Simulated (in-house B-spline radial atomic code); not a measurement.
The outermost shell (largest non-relativistic mean radius) with and without relativity; Dirac values are averaged over j. Computed with an all-electron radial atomic-structure program (B-spline basis): non-relativistic Hartree-Fock and Dirac-Hartree-Fock, averages of the configuration (point nuclei without relativity, finite nuclei with it).

| ion | configuration | outermost shell | radius non-relativistic (bohr) | radius Dirac (bohr) | radius change (%) | level non-relativistic (eV) | level Dirac (eV) | spin-orbit splitting (eV) |
| --- | --- | --- | --- | --- | --- | --- | --- | --- |
| Al | [Ne] 3s2 3p1 | 3p | 3.4339 | 3.436 | 0.061554 | -5.713 | -5.7031 | 0.014586 |
| Sc | [Ar] 3d1 4s2 | 4s | 3.9597 | 3.938 | -0.54799 | -5.717 | -5.7531 | - |
| Cr | [Ar] 3d5 4s1 | 4s | 3.8431 | 3.7938 | -1.2821 | -5.647 | -5.7391 | - |
| Rb | [Kr] 5s1 | ? | ? | ? | ? | ? | ? | ? |
| Tc | [Kr] 4d5 5s2 | 5s | 3.6498 | 3.5308 | -3.2606 | -6.394 | -6.6786 | - |
| Ce | [Xe] 4f1 5d1 6s2 | 6s | 4.8685 | 4.6487 | -4.5162 | -4.697 | -4.9678 | - |
| Pr | [Xe] 4f3 6s2 | 6s | 5.0466 | 4.8342 | -4.2097 | -4.466 | -4.6737 | - |
| Sm | [Xe] 4f6 6s2 | 6s | 4.8827 | 4.6454 | -4.86 | -4.616 | -4.8649 | - |
| Dy | [Xe] 4f10 6s2 | ? | ? | ? | ? | ? | ? | ? |
| Yb | [Xe] 4f14 6s2 | ? | ? | ? | ? | ? | ? | ? |
| Ac | [Rn] 6d1 7s2 | 7s | 5.2341 | 4.6016 | -12.084 | -4.381 | -5.1857 | - |
| Rf | [Rn] 5f14 6d2 7s2 | 7s | 4.4116 | 3.4545 | -21.693 | -5.253 | -7.4442 | - |

Question: Fill in the row of Rb.

Answer: outermost shell: 5s; radius non-relativistic (bohr): 5.6319; radius Dirac (bohr): 5.545; radius change (%): -1.5427; level non-relativistic (eV): -3.752; level Dirac (eV): -3.8108.

Question: Fill in the row of Dy.

Answer: outermost shell: 6s; radius non-relativistic (bohr): 4.6984; radius Dirac (bohr): 4.427; radius change (%): -5.7761; level non-relativistic (eV): -4.797; level Dirac (eV): -5.1073.

Question: Fill in the row of Yb.

Answer: outermost shell: 6s; radius non-relativistic (bohr): 4.5396; radius Dirac (bohr): 4.2311; radius change (%): -6.7947; level non-relativistic (eV): -4.965; level Dirac (eV): -5.3474.

Time and hardware: 24 timed runs behind this took 0.04 to 3.4 s of wall time each (median 0.65 s), on one thread (processor not recorded).
